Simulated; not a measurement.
Trial structure: BH3(HNMe2) (intended: bonds 3 B–H, 1 B–N, 6 C–H, 2 C–N, 1 H–N), flat 2D drawing taken as the geometry.

```xyz
14

B      1.5176    -0.4369     0.0000
H      2.7117    -0.4208     0.0000
H      1.5337    -1.6291     0.0000
H      1.6470     0.7489     0.0000
C     -1.5211    -0.4780     0.0000
N     -0.0018    -0.4574     0.0000
C     -0.0223     1.0619     0.0000
H     -2.6154    -0.4927     0.0000
H     -1.5064    -1.5663     0.0000
H     -1.6683     0.5997     0.0000
H      0.0120    -1.4741     0.0000
H     -0.0371     2.1560     0.0000
H     -1.1045     1.1800     0.0000
H      1.0550     1.2090     0.0000
```
Charge 0, spin multiplicity 1.

Task: Where does a relaxation with PBE0/def2-TZVP, restricted take it?

Result: After 29 energy evaluations the energy has fallen by 546.1 kcal/mol and the intended bonds are there. The end point (Cs): minimum.

Final geometry:
```xyz
14

B      1.3455    -0.6768    -0.1610
H      2.2054    -0.1534     0.5178
H      1.2752    -1.8774     0.0053
H      1.4061    -0.3611    -1.3330
C     -1.2128    -0.6779    -0.3166
N     -0.0660    -0.0739     0.3740
C     -0.0988     1.3919     0.2883
H     -1.1231    -0.4549    -1.3794
H     -1.1733    -1.7573    -0.1847
H     -2.1574    -0.2827     0.0662
H     -0.1187    -0.3325     1.3556
H      0.7415     1.7952     0.8500
H     -1.0406     1.7892     0.6758
H      0.0172     1.6719    -0.7583
```

The run left the plane of its flat start without a push: numerical noise or an electronic solution of lower symmetry broke it. Bonds are judged by distance (1.2 times the sum of covalent radii, 1.32 for bridging hydrogen, 1.5 where pieces are held stiffly; atoms across a flat four-ring of two O, N, S or halogen bridges, and doubly bridged s-block atoms, are not joined).
